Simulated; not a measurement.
Correlation energies from several functionals, in hartree. Species: Lr3+ [Rn] 5f14; Ar3+ [Ne] 3s2 3p3; Te4+ [Kr] 4d10 5s2; Ne [Ne]; Cs [Xe] 6s1. All-electron calculation, non-relativistic Kohn-Sham, LDA (Slater exchange, Perdew-Wang correlation), spin-polarised, spherical densities, point nucleus. Program: a radial shooting solver on a logarithmic mesh with Libxc functionals. Every spin shell is full or empty, so the densities are truly spherical. Functionals are evaluated on that one density, not self-consistently.

\begin{tabular}{lrrrrr}
functional & Lr3+ & Ar3+ & Te4+ & Ne & Cs \\ \hline
PW92 & -10.979 & -1.2297 & -4.7781 & -0.73980 & -5.2582 \\
VWN5 & -11.022 & -1.2361 & -4.7990 & -0.74337 & -5.2805 \\
PZ & -10.993 & -1.2231 & -4.7773 & -0.73717 & -5.2588 \\
PBEsol & -7.3613 & -0.66341 & -2.9921 & -0.40807 & -3.3406 \\
LYP & -5.6299 & -0.62064 & -2.5133 & -0.38293 & -2.7812 \\
AM05 & -10.407 & -1.1154 & -4.4554 & -0.66477 & -4.9042 \\
OP (B88) & -5.5639 & -0.59362 & -2.4462 & -0.37722 & -2.6999 \\
TPSS & -6.6150 & -0.56981 & -2.6468 & -0.34985 & -2.9548 \\
revTPSS & -6.6588 & -0.58322 & -2.6756 & -0.36075 & -2.9905 \\
Tao-Mo & -6.5026 & -0.51772 & -2.5587 & -0.31066 & -2.8561 \\
\end{tabular}

Timing: 5 timed runs behind this needed 0.1 to 0.37 s of wall time each (median 0.22 s), on one thread (processor not recorded).
